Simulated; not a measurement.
Reactions of C₃H₆FI (`CC(I)CF`).

Isolated molecules relaxed with PBE0-D4/def2-TZVP; ΔE leaves out vibrations. CCSD(T)/CBS is the MP2 limit (def2-TZVPP, def2-QZVPP) plus CCSD(T) − MP2 in def2-TZVPP, frozen cores. This one scheme is used for every species, atoms too. DFT in def2-TZVPP. B3LYP here is the variant with VWN-RPA as its local correlation; programs differ in this. No spin–orbit coupling; open shells (•) take unrestricted orbitals. Spin–orbit coupling would lower the free atoms: a little for C, F; strongly for I. def2 core potentials past Kr. Bonds to Br, I, Se, Sn, Zn are less sure, by a few kJ/mol each and by 10 to 20 or more in all where they break to atoms, as the def2 sets lack core-valence functions. Scalar relativity is left out up to krypton. Each species was taken in one conformer, which may not be the lowest.

| reaction | CCSD(T)/CBS(def2) (eV) |
| --- | --- |
| `CC(I)CF` + `C=CCO` → `C=CCOCF` + `CCI` | 0.11 |
| `CC(I)CF` → `CCI` + `[CH]F` | 3.88 |
| `CC(I)CF` + HI → `CC(I)CI` + H–F | ? |
| `CC(I)CF` + `[NH2][ZnH]` → `FC[NH][ZnH]` + `CCI` | 0.05 |
| `CC(I)CF` → `FCCI` + `[CH2]` (triplet) | 4.56 |
| `CC(I)CF` → `CC(F)I` + `[CH2]` (triplet) | ? |
| `CC(I)CF` → 3 C• + F• + 6 H• + I• | ? |
| `CC(I)CF` + `[OH][Sn][Br]` → `C[O][Sn][Br]` + `FCCI` | 0.51 |
| `CC(I)CF` + `OC(O)[SeH]` → `COC(O)[SeH]` + `FCCI` | 0.47 |
| `CC(I)CF` → `C[CH]CF`• + I• | 2.89 |

(1) Fill in the missing values. (Estimate.)

Largest T1 diagnostic: 0.018, for `[CH]F`.

## Answers

(1) The calculation gave: `CC(I)CF` + HI → `CC(I)CI` + H–F: -0.62 eV; `CC(I)CF` → `CC(F)I` + `[CH2]` (triplet): +4.55 eV; `CC(I)CF` → 3 C• + F• + 6 H• + I•: +42.22 eV.

Wall-clock times of runs on species here (2 to 13 atoms): PBE0-D4/def2-TZVPP single point (18 runs), 0.15 to 4.2 s each on 2 to 4 threads, plus one NVIDIA H100 GPU for one of the runs; PBE0-D4/def2-TZVP vibrational analysis (15 runs), 1.2 s to 2.9 min each on 2 to 4 threads, plus one NVIDIA H100 GPU for one of the runs. They ran on various AMD EPYC, Arm Neoverse and Intel Xeon processors (where recorded). Some hosts and some GPUs were shared, and the program was a development build.
